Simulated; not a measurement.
Kinetic energies: the exact non-interacting value of the Kohn-Sham orbitals and orbital-free approximations, as 100 (|E| - |E exact|)/|E exact|, negative where the magnitude is too small. Species: P11+ [He] 2s2; Eu [Xe] 4f7 6s2; Mt4+ [Rn] 5f14 6d5; Ru3+ [Kr] 4d5. All-electron calculation, non-relativistic Kohn-Sham, LDA (Slater exchange, Perdew-Wang correlation), spin-polarised, spherical densities, point nucleus. Program: a radial shooting solver on a logarithmic mesh with Libxc functionals. Every spin shell is full or empty, so the densities are truly spherical. Functionals are evaluated on that one density, not self-consistently.

\begin{tabular}{lrrrr}
functional & P11+ & Eu & Mt4+ & Ru3+ \\ \hline
exact (hartree) & 257.146 & 10415.5 & 38365.2 & 4434.21 \\
Thomas-Fermi & -11.01 & -5.02 & -4.17 & -5.49 \\
von Weizsacker & -12.46 & -61.54 & -68.12 & -56.65 \\
TF + vW & +76.53 & +33.44 & +27.71 & +37.86 \\
TF + vW/9 & -1.28 & -0.74 & -0.62 & -0.68 \\
TF + vW/5 & +6.50 & +2.67 & +2.21 & +3.18 \\
LC94 & -1.23 & -0.02 & +0.04 & +0.07 \\
APBEK & -1.20 & +0.02 & +0.05 & +0.14 \\
revAPBEK & -0.45 & +0.18 & +0.17 & +0.33 \\
Perdew 92 & -1.27 & -0.74 & -0.62 & -0.67 \\
Thakkar & -1.06 & -0.73 & -0.86 & -0.52 \\
Pearson & -5.23 & -0.93 & -0.75 & -0.96 \\
LKT & +48.89 & +17.45 & +14.17 & +20.17 \\
PG1 & +41.78 & +13.64 & +11.01 & +15.88 \\
DePristo-Kress & -2.43 & -0.21 & -0.20 & -0.07 \\
Ernzerhof & +0.63 & -0.50 & -0.45 & -0.37 \\
\end{tabular}

Timing: 4 timed runs behind this took 0.07 to 0.32 s of wall time each, on one thread (processor not recorded).
